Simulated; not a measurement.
Harmonic vibrations of closo-1,5-C2B3 (C2H5B3) by finite differences.

```yaml
crystal:
  periodic: [false, false, false]
  atoms:
    - {symbol: B, position_ang: [0.124452, 0.672544, 0.815764]}
    - {symbol: B, position_ang: [0.664026, -0.823857, -0.116698]}
    - {symbol: C, position_ang: [0.684191, 0.641112, -0.632916]}
    - {symbol: C, position_ang: [-0.684193, -0.641109, 0.632917]}
    - {symbol: B, position_ang: [-0.788477, 0.151307, -0.699070]}
    - {symbol: H, position_ang: [0.264457, 1.429220, 1.733621]}
    - {symbol: H, position_ang: [1.411138, -1.750789, -0.247999]}
    - {symbol: H, position_ang: [1.340196, 1.255814, -1.239784]}
    - {symbol: H, position_ang: [-1.340196, -1.255808, 1.239791]}
    - {symbol: H, position_ang: [-1.675586, 0.321565, -1.485626]}
basis:
  gaussian: {orbitals: def2-SVP}
hamiltonian: {xc: pbe0, dispersion: d4}
scf: {omitted_lower_state_checks: [starts]}
phonons: {temperatures: {t_min: 298.15, t_max: 900, t_step: 200}}
```

```sh
$ dft run in.yaml --threads 2 --pin off --events-out ev --progress --plain --max-ram 4352MiB
```

Output, abridged:

```
Functional definition: PBE0
mean field -4175.96661502 eV, -153.4639425302 hartree, gradient 2.5e-5 eV, S^2 0.000000; 0 other end points of the search recorded, 0 dependent functions left out
mean field -4175.96656213 eV, -153.4639405864 hartree, gradient 2.2e-6 eV, S^2 0.000000; 0 other end points of the search recorded, 0 dependent functions left out
mean field -4175.96655888 eV, -153.4639404671 hartree, gradient 2.5e-6 eV, S^2 0.000000; 0 other end points of the search recorded, 0 dependent functions left out
mean field -4175.96651845 eV, -153.4639389814 hartree, gradient 2.0e-6 eV, S^2 0.000000; 0 other end points of the search recorded, 0 dependent functions left out
mean field -4175.96649881 eV, -153.4639382595 hartree, gradient 2.8e-6 eV, S^2 0.000000; 0 other end points of the search recorded, 0 dependent functions left out
mean field -4175.96649527 eV, -153.4639381293 hartree, gradient 1.9e-6 eV, S^2 0.000000; 0 other end points of the search recorded, 0 dependent functions left out
mean field -4175.96647076 eV, -153.4639372285 hartree, gradient 3.0e-6 eV, S^2 0.000000; 0 other end points of the search recorded, 0 dependent functions left out
mean field -4175.96651901 eV, -153.4639390018 hartree, gradient 2.4e-6 eV, S^2 0.000000; 0 other end points of the search recorded, 0 dependent functions left out
mean field -4175.96649906 eV, -153.4639382688 hartree, gradient 3.0e-6 eV, S^2 0.000000; 0 other end points of the search recorded, 0 dependent functions left out
mean field -4175.96646910 eV, -153.4639371676 hartree, gradient 1.1e-6 eV, S^2 0.000000; 0 other end points of the search recorded, 0 dependent functions left out
mean field -4175.96649339 eV, -153.4639380603 hartree, gradient 2.2e-6 eV, S^2 0.000000; 0 other end points of the search recorded, 0 dependent functions left out
mean field -4175.96656013 eV, -153.4639405131 hartree, gradient 2.4e-6 eV, S^2 0.000000; 0 other end points of the search recorded, 0 dependent functions left out
mean field -4175.96656365 eV, -153.4639406424 hartree, gradient 2.2e-6 eV, S^2 0.000000; 0 other end points of the search recorded, 0 dependent functions left out
mean field -4175.96648524 eV, -153.4639377610 hartree, gradient 1.7e-6 eV, S^2 0.000000; 0 other end points of the search recorded, 0 dependent functions left out
mean field -4175.96646589 eV, -153.4639370496 hartree, gradient 1.2e-6 eV, S^2 0.000000; 0 other end points of the search recorded, 0 dependent functions left out
mean field -4175.96649374 eV, -153.4639380732 hartree, gradient 1.6e-6 eV, S^2 0.000000; 0 other end points of the search recorded, 0 dependent functions left out
mean field -4175.96647574 eV, -153.4639374118 hartree, gradient 1.2e-6 eV, S^2 0.000000; 0 other end points of the search recorded, 0 dependent functions left out
mean field -4175.96647725 eV, -153.4639374672 hartree, gradient 1.2e-6 eV, S^2 0.000000; 0 other end points of the search recorded, 0 dependent functions left out
mean field -4175.96649556 eV, -153.4639381401 hartree, gradient 1.9e-6 eV, S^2 0.000000; 0 other end points of the search recorded, 0 dependent functions left out
mean field -4175.96646605 eV, -153.4639370556 hartree, gradient 1.2e-6 eV, S^2 0.000000; 0 other end points of the search recorded, 0 dependent functions left out
mean field -4175.96648508 eV, -153.4639377549 hartree, gradient 1.6e-6 eV, S^2 0.000000; 0 other end points of the search recorded, 0 dependent functions left out
mean field -4175.96647567 eV, -153.4639374090 hartree, gradient 1.2e-6 eV, S^2 0.000000; 0 other end points of the search recorded, 0 dependent functions left out
mean field -4175.96649381 eV, -153.4639380757 hartree, gradient 1.8e-6 eV, S^2 0.000000; 0 other end points of the search recorded, 0 dependent functions left out
mean field -4175.96649569 eV, -153.4639381448 hartree, gradient 1.5e-6 eV, S^2 0.000000; 0 other end points of the search recorded, 0 dependent functions left out
mean field -4175.96647714 eV, -153.4639374630 hartree, gradient 1.2e-6 eV, S^2 0.000000; 0 other end points of the search recorded, 0 dependent functions left out
mean field -4175.96647552 eV, -153.4639374035 hartree, gradient 1.1e-6 eV, S^2 0.000000; 0 other end points of the search recorded, 0 dependent functions left out
mean field -4175.96649883 eV, -153.4639382601 hartree, gradient 2.3e-6 eV, S^2 0.000000; 0 other end points of the search recorded, 0 dependent functions left out
mean field -4175.96656315 eV, -153.4639406239 hartree, gradient 2.2e-6 eV, S^2 0.000000; 0 other end points of the search recorded, 0 dependent functions left out
mean field -4175.96655803 eV, -153.4639404359 hartree, gradient 2.4e-6 eV, S^2 0.000000; 0 other end points of the search recorded, 0 dependent functions left out
mean field -4175.96649377 eV, -153.4639380744 hartree, gradient 2.9e-6 eV, S^2 0.000000; 0 other end points of the search recorded, 0 dependent functions left out
mean field -4175.96651505 eV, -153.4639388563 hartree, gradient 2.2e-6 eV, S^2 0.000000; 0 other end points of the search recorded, 0 dependent functions left out
mean field -4175.96660849 eV, -153.4639422901 hartree, gradient 1.3e-6 eV, S^2 0.000000; 0 other end points of the search recorded, 0 dependent functions left out
mean field -4175.96660669 eV, -153.4639422241 hartree, gradient 1.4e-6 eV, S^2 0.000000; 0 other end points of the search recorded, 0 dependent functions left out
mean field -4175.96658518 eV, -153.4639414336 hartree, gradient 1.8e-6 eV, S^2 0.000000; 0 other end points of the search recorded, 0 dependent functions left out
mean field -4175.96657557 eV, -153.4639410804 hartree, gradient 1.3e-6 eV, S^2 0.000000; 0 other end points of the search recorded, 0 dependent functions left out
mean field -4175.96657284 eV, -153.4639409802 hartree, gradient 1.8e-6 eV, S^2 0.000000; 0 other end points of the search recorded, 0 dependent functions left out
mean field -4175.96656131 eV, -153.4639405563 hartree, gradient 1.3e-6 eV, S^2 0.000000; 0 other end points of the search recorded, 0 dependent functions left out
mean field -4175.96658571 eV, -153.4639414530 hartree, gradient 1.8e-6 eV, S^2 0.000000; 0 other end points of the search recorded, 0 dependent functions left out
mean field -4175.96657634 eV, -153.4639411086 hartree, gradient 1.2e-6 eV, S^2 0.000000; 0 other end points of the search recorded, 0 dependent functions left out
mean field -4175.96656031 eV, -153.4639405196 hartree, gradient 1.4e-6 eV, S^2 0.000000; 0 other end points of the search recorded, 0 dependent functions left out
mean field -4175.96657217 eV, -153.4639409553 hartree, gradient 1.8e-6 eV, S^2 0.000000; 0 other end points of the search recorded, 0 dependent functions left out
mean field -4175.96660697 eV, -153.4639422344 hartree, gradient 1.4e-6 eV, S^2 0.000000; 0 other end points of the search recorded, 0 dependent functions left out
mean field -4175.96660859 eV, -153.4639422938 hartree, gradient 1.3e-6 eV, S^2 0.000000; 0 other end points of the search recorded, 0 dependent functions left out
mean field -4175.96656985 eV, -153.4639408701 hartree, gradient 1.0e-6 eV, S^2 0.000000; 0 other end points of the search recorded, 0 dependent functions left out
mean field -4175.96656344 eV, -153.4639406345 hartree, gradient 1.5e-6 eV, S^2 0.000000; 0 other end points of the search recorded, 0 dependent functions left out
mean field -4175.96657442 eV, -153.4639410380 hartree, gradient 8.9e-7 eV, S^2 0.000000; 0 other end points of the search recorded, 0 dependent functions left out
mean field -4175.96656850 eV, -153.4639408204 hartree, gradient 1.4e-6 eV, S^2 0.000000; 0 other end points of the search recorded, 0 dependent functions left out
mean field -4175.96656945 eV, -153.4639408557 hartree, gradient 1.5e-6 eV, S^2 0.000000; 0 other end points of the search recorded, 0 dependent functions left out
mean field -4175.96657522 eV, -153.4639410674 hartree, gradient 1.1e-6 eV, S^2 0.000000; 0 other end points of the search recorded, 0 dependent functions left out
mean field -4175.96656345 eV, -153.4639406349 hartree, gradient 1.5e-6 eV, S^2 0.000000; 0 other end points of the search recorded, 0 dependent functions left out
mean field -4175.96656984 eV, -153.4639408697 hartree, gradient 1.0e-6 eV, S^2 0.000000; 0 other end points of the search recorded, 0 dependent functions left out
mean field -4175.96656849 eV, -153.4639408203 hartree, gradient 1.5e-6 eV, S^2 0.000000; 0 other end points of the search recorded, 0 dependent functions left out
mean field -4175.96657442 eV, -153.4639410382 hartree, gradient 1.1e-6 eV, S^2 0.000000; 0 other end points of the search recorded, 0 dependent functions left out
mean field -4175.96657515 eV, -153.4639410650 hartree, gradient 8.3e-7 eV, S^2 0.000000; 0 other end points of the search recorded, 0 dependent functions left out
mean field -4175.96656952 eV, -153.4639408580 hartree, gradient 1.4e-6 eV, S^2 0.000000; 0 other end points of the search recorded, 0 dependent functions left out
mean field -4175.96656406 eV, -153.4639406573 hartree, gradient 1.3e-6 eV, S^2 0.000000; 0 other end points of the search recorded, 0 dependent functions left out
mean field -4175.96657542 eV, -153.4639410750 hartree, gradient 1.8e-6 eV, S^2 0.000000; 0 other end points of the search recorded, 0 dependent functions left out
mean field -4175.96660818 eV, -153.4639422787 hartree, gradient 1.4e-6 eV, S^2 0.000000; 0 other end points of the search recorded, 0 dependent functions left out
mean field -4175.96660620 eV, -153.4639422060 hartree, gradient 1.4e-6 eV, S^2 0.000000; 0 other end points of the search recorded, 0 dependent functions left out
mean field -4175.96657322 eV, -153.4639409941 hartree, gradient 1.3e-6 eV, S^2 0.000000; 0 other end points of the search recorded, 0 dependent functions left out
mean field -4175.96658301 eV, -153.4639413537 hartree, gradient 1.8e-6 eV, S^2 0.000000; 0 other end points of the search recorded, 0 dependent functions left out
Total energy: -4176.12725640 eV, -153.4698459921 hartree
Atom 0 at     0.124452     0.672544     0.815764 Å, force     0.000281     0.001977     0.002554 eV/Å
Atom 1 at     0.664026    -0.823857    -0.116698 Å, force     0.002054    -0.002488    -0.000360 eV/Å
Atom 2 at     0.684191     0.641112    -0.632916 Å, force     0.003222     0.002978    -0.003049 eV/Å
Atom 3 at    -0.684193    -0.641109     0.632917 Å, force    -0.003171    -0.003027     0.003113 eV/Å
Atom 4 at    -0.788477     0.151307    -0.699070 Å, force    -0.002380     0.000577    -0.002230 eV/Å
Atom 5 at     0.264457     1.429220     1.733621 Å, force     0.000022     0.000058     0.000021 eV/Å
Atom 6 at     1.411138    -1.750789    -0.247999 Å, force     0.000035    -0.000060    -0.000007 eV/Å
Atom 7 at     1.340196     1.255814    -1.239784 Å, force    -0.000116    -0.000119     0.000133 eV/Å
Atom 8 at    -1.340196    -1.255808     1.239791 Å, force     0.000122     0.000118    -0.000159 eV/Å
Atom 9 at    -1.675586     0.321565    -1.485626 Å, force    -0.000068    -0.000014    -0.000016 eV/Å
Dipole moment:     0.000001    -0.000002    -0.000002 e Å
Vibrations: 564.12 564.15 693.59 693.63 776.61 776.63 778.53 786.97 821.64 821.67 876.54 919.04 919.05 989.04 989.05 1149.60 1149.61 1191.01 1295.39 2693.77 2693.77 2710.65 3316.69 3318.64 cm⁻¹, zero-point energy 1.952094 eV
Checks for a lower state left out: starts
```

Run time 2.3 min (2 threads of Arm Neoverse N1 on a shared host).
